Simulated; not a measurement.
## Molecular dynamics of FGaH2

Input:

```yaml
crystal:
  periodic: [false, false, false]
  atoms:
    - { symbol: F, position_ang: [-0.553153, -0.496862, 1.444956] }
    - { symbol: Ga, position_ang: [0.058419, 0.022633, -0.11884] }
    - { symbol: H, position_ang: [-0.88204, -0.329141, -1.303679] }
    - { symbol: H, position_ang: [1.432274, 0.742971, -0.042636] }
basis:
  gaussian: { orbitals: def2-SVP }
hamiltonian:
  xc: r2scan
  dispersion: d4
md:
  timestep: 0.5
  n_steps: 100
  ensemble: nve
  temperature: 300.0
  initial_velocities: maxwell_boltzmann
  seed: 563738
scf:
  lower_state_search: "off"
```

Command:

```bash
$ dft run input.yaml --threads 1 --pin off --max-ram 2048MiB --backend cpu --events-out ev --progress --plain --runs-dir out
```

It starts from a relaxed structure.

Output, in part (one step line in 2, the closing report, with atoms numbered from 0):

```
md step     0: t =     0.00 fs  T =   300.0 K  F+E_penalty+E_count = -55117.79751506 eV  E_kin = 0.077556 eV  conserved = -55117.71995906 eV  (12 SCF iters)
md step     2: t =     1.00 fs  T =   272.4 K  F+E_penalty+E_count = -55117.79032308 eV  E_kin = 0.070418 eV  conserved = -55117.71990489 eV  (19 SCF iters)
md step     4: t =     2.00 fs  T =   203.9 K  F+E_penalty+E_count = -55117.77245143 eV  E_kin = 0.052700 eV  conserved = -55117.71975176 eV  (19 SCF iters)
md step     6: t =     3.00 fs  T =   130.6 K  F+E_penalty+E_count = -55117.75335585 eV  E_kin = 0.033769 eV  conserved = -55117.71958678 eV  (19 SCF iters)
md step     8: t =     4.00 fs  T =    91.1 K  F+E_penalty+E_count = -55117.74306074 eV  E_kin = 0.023544 eV  conserved = -55117.71951658 eV  (19 SCF iters)
md step    10: t =     5.00 fs  T =   101.6 K  F+E_penalty+E_count = -55117.74583686 eV  E_kin = 0.026254 eV  conserved = -55117.71958329 eV  (19 SCF iters)
md step    12: t =     6.00 fs  T =   146.9 K  F+E_penalty+E_count = -55117.75770027 eV  E_kin = 0.037969 eV  conserved = -55117.71973110 eV  (19 SCF iters)
md step    14: t =     7.00 fs  T =   192.5 K  F+E_penalty+E_count = -55117.76962049 eV  E_kin = 0.049758 eV  conserved = -55117.71986206 eV  (19 SCF iters)
md step    16: t =     8.00 fs  T =   206.8 K  F+E_penalty+E_count = -55117.77336659 eV  E_kin = 0.053456 eV  conserved = -55117.71991046 eV  (19 SCF iters)
md step    18: t =     9.00 fs  T =   177.3 K  F+E_penalty+E_count = -55117.76571124 eV  E_kin = 0.045848 eV  conserved = -55117.71986335 eV  (19 SCF iters)
md step    20: t =    10.00 fs  T =   114.9 K  F+E_penalty+E_count = -55117.74944085 eV  E_kin = 0.029695 eV  conserved = -55117.71974563 eV  (19 SCF iters)
md step    22: t =    11.00 fs  T =    47.2 K  F+E_penalty+E_count = -55117.73182263 eV  E_kin = 0.012213 eV  conserved = -55117.71960984 eV  (19 SCF iters)
md step    24: t =    12.00 fs  T =     6.9 K  F+E_penalty+E_count = -55117.72131224 eV  E_kin = 0.001792 eV  conserved = -55117.71952001 eV  (13 SCF iters)
md step    26: t =    13.00 fs  T =    15.0 K  F+E_penalty+E_count = -55117.72340172 eV  E_kin = 0.003872 eV  conserved = -55117.71952988 eV  (12 SCF iters)
md step    28: t =    14.00 fs  T =    68.9 K  F+E_penalty+E_count = -55117.73745288 eV  E_kin = 0.017813 eV  conserved = -55117.71963957 eV  (19 SCF iters)
md step    30: t =    15.00 fs  T =   142.7 K  F+E_penalty+E_count = -55117.75669109 eV  E_kin = 0.036897 eV  conserved = -55117.71979384 eV  (19 SCF iters)
md step    32: t =    16.00 fs  T =   200.3 K  F+E_penalty+E_count = -55117.77168950 eV  E_kin = 0.051779 eV  conserved = -55117.71991052 eV  (19 SCF iters)
md step    34: t =    17.00 fs  T =   214.6 K  F+E_penalty+E_count = -55117.77539863 eV  E_kin = 0.055473 eV  conserved = -55117.71992568 eV  (19 SCF iters)
md step    36: t =    18.00 fs  T =   182.7 K  F+E_penalty+E_count = -55117.76705816 eV  E_kin = 0.047233 eV  conserved = -55117.71982528 eV  (18 SCF iters)
md step    38: t =    19.00 fs  T =   128.9 K  F+E_penalty+E_count = -55117.75298583 eV  E_kin = 0.033325 eV  conserved = -55117.71966045 eV  (19 SCF iters)
md step    40: t =    20.00 fs  T =    91.8 K  F+E_penalty+E_count = -55117.74326338 eV  E_kin = 0.023728 eV  conserved = -55117.71953513 eV  (19 SCF iters)
md step    42: t =    21.00 fs  T =   100.3 K  F+E_penalty+E_count = -55117.74546764 eV  E_kin = 0.025932 eV  conserved = -55117.71953582 eV  (12 SCF iters)
md step    44: t =    22.00 fs  T =   154.4 K  F+E_penalty+E_count = -55117.75957741 eV  E_kin = 0.039918 eV  conserved = -55117.71965897 eV  (19 SCF iters)
md step    46: t =    23.00 fs  T =   225.6 K  F+E_penalty+E_count = -55117.77814475 eV  E_kin = 0.058326 eV  conserved = -55117.71981849 eV  (18 SCF iters)
md step    48: t =    24.00 fs  T =   276.2 K  F+E_penalty+E_count = -55117.79133441 eV  E_kin = 0.071412 eV  conserved = -55117.71992193 eV  (18 SCF iters)
md step    50: t =    25.00 fs  T =   281.0 K  F+E_penalty+E_count = -55117.79256709 eV  E_kin = 0.072641 eV  conserved = -55117.71992605 eV  (19 SCF iters)
md step    52: t =    26.00 fs  T =   238.1 K  F+E_penalty+E_count = -55117.78140088 eV  E_kin = 0.061563 eV  conserved = -55117.71983743 eV  (19 SCF iters)
md step    54: t =    27.00 fs  T =   168.5 K  F+E_penalty+E_count = -55117.76324863 eV  E_kin = 0.043551 eV  conserved = -55117.71969750 eV  (19 SCF iters)
md step    56: t =    28.00 fs  T =   105.1 K  F+E_penalty+E_count = -55117.74674996 eV  E_kin = 0.027177 eV  conserved = -55117.71957266 eV  (19 SCF iters)
md step    58: t =    29.00 fs  T =    77.7 K  F+E_penalty+E_count = -55117.73962434 eV  E_kin = 0.020096 eV  conserved = -55117.71952822 eV  (19 SCF iters)
md step    60: t =    30.00 fs  T =    96.6 K  F+E_penalty+E_count = -55117.74456384 eV  E_kin = 0.024971 eV  conserved = -55117.71959303 eV  (19 SCF iters)
md step    62: t =    31.00 fs  T =   146.3 K  F+E_penalty+E_count = -55117.75754495 eV  E_kin = 0.037810 eV  conserved = -55117.71973454 eV  (19 SCF iters)
md step    64: t =    32.00 fs  T =   193.7 K  F+E_penalty+E_count = -55117.76995036 eV  E_kin = 0.050077 eV  conserved = -55117.71987304 eV  (18 SCF iters)
md step    66: t =    33.00 fs  T =   206.7 K  F+E_penalty+E_count = -55117.77337458 eV  E_kin = 0.053443 eV  conserved = -55117.71993130 eV  (19 SCF iters)
md step    68: t =    34.00 fs  T =   172.3 K  F+E_penalty+E_count = -55117.76441442 eV  E_kin = 0.044544 eV  conserved = -55117.71987003 eV  (19 SCF iters)
md step    70: t =    35.00 fs  T =   105.6 K  F+E_penalty+E_count = -55117.74702486 eV  E_kin = 0.027312 eV  conserved = -55117.71971331 eV  (19 SCF iters)
md step    72: t =    36.00 fs  T =    43.8 K  F+E_penalty+E_count = -55117.73087762 eV  E_kin = 0.011326 eV  conserved = -55117.71955192 eV  (19 SCF iters)
md step    74: t =    37.00 fs  T =    24.2 K  F+E_penalty+E_count = -55117.72575198 eV  E_kin = 0.006257 eV  conserved = -55117.71949475 eV  (13 SCF iters)
md step    76: t =    38.00 fs  T =    60.0 K  F+E_penalty+E_count = -55117.73510124 eV  E_kin = 0.015521 eV  conserved = -55117.71958032 eV  (20 SCF iters)
md step    78: t =    39.00 fs  T =   131.7 K  F+E_penalty+E_count = -55117.75378474 eV  E_kin = 0.034040 eV  conserved = -55117.71974429 eV  (19 SCF iters)
md step    80: t =    40.00 fs  T =   200.8 K  F+E_penalty+E_count = -55117.77178651 eV  E_kin = 0.051905 eV  conserved = -55117.71988172 eV  (19 SCF iters)
md step    82: t =    41.00 fs  T =   234.2 K  F+E_penalty+E_count = -55117.78047868 eV  E_kin = 0.060553 eV  conserved = -55117.71992589 eV  (18 SCF iters)
md step    84: t =    42.00 fs  T =   220.6 K  F+E_penalty+E_count = -55117.77688591 eV  E_kin = 0.057017 eV  conserved = -55117.71986890 eV  (19 SCF iters)
md step    86: t =    43.00 fs  T =   172.7 K  F+E_penalty+E_count = -55117.76439423 eV  E_kin = 0.044650 eV  conserved = -55117.71974380 eV  (19 SCF iters)
md step    88: t =    44.00 fs  T =   120.2 K  F+E_penalty+E_count = -55117.75068743 eV  E_kin = 0.031076 eV  conserved = -55117.71961190 eV  (19 SCF iters)
md step    90: t =    45.00 fs  T =    94.4 K  F+E_penalty+E_count = -55117.74394994 eV  E_kin = 0.024411 eV  conserved = -55117.71953879 eV  (20 SCF iters)
md step    92: t =    46.00 fs  T =   112.4 K  F+E_penalty+E_count = -55117.74863447 eV  E_kin = 0.029065 eV  conserved = -55117.71956953 eV  (19 SCF iters)
md step    94: t =    47.00 fs  T =   166.9 K  F+E_penalty+E_count = -55117.76283587 eV  E_kin = 0.043146 eV  conserved = -55117.71969036 eV  (18 SCF iters)
md step    96: t =    48.00 fs  T =   229.2 K  F+E_penalty+E_count = -55117.77909074 eV  E_kin = 0.059252 eV  conserved = -55117.71983924 eV  (19 SCF iters)
md step    98: t =    49.00 fs  T =   264.4 K  F+E_penalty+E_count = -55117.78830193 eV  E_kin = 0.068365 eV  conserved = -55117.71993648 eV  (19 SCF iters)
md step   100: t =    50.00 fs  T =   250.2 K  F+E_penalty+E_count = -55117.78461836 eV  E_kin = 0.064692 eV  conserved = -55117.71992659 eV  (18 SCF iters)
Total energy: -55117.78462889 eV, -2025.5412249355 hartree
Atom 0 at    -0.552851    -0.498147     1.455731 Å, force     0.054027     0.093832    -0.351407 eV/Å
Atom 1 at     0.056896     0.022725    -0.120904 Å, force     0.354103     0.057646     0.375609 eV/Å
Atom 2 at    -0.804421    -0.299393    -1.355992 Å, force    -0.233896    -0.085299    -0.080298 eV/Å
Atom 3 at     1.454289     0.731103    -0.050633 Å, force    -0.174234    -0.066179     0.056096 eV/Å
Dipole moment:     0.117560     0.120533    -0.382749 e Å
```

All steps were run. The conserved energy stayed within 0.12 meV per atom of its start (net change 0.008 meV per atom), so the integration is sound. A run of 0.05 ps of so small a system gives no equilibrium averages.

The same pairs are bonded in the first frame and the last. Pairs count as bonded within 1.25 times the sum of covalent radii (0.12 Å more for H–H).

Last frame:

```xyz
4
Properties=species:S:1:pos:R:3
F -0.553 -0.498 1.456
Ga 0.057 0.023 -0.121
H -0.804 -0.299 -1.356
H 1.454 0.731 -0.051
```

Run time: 54 s on 1 thread of Intel(R) Xeon(R) 6975P-C (Granite Rapids), on a shared host, peak memory 0.22 GiB.
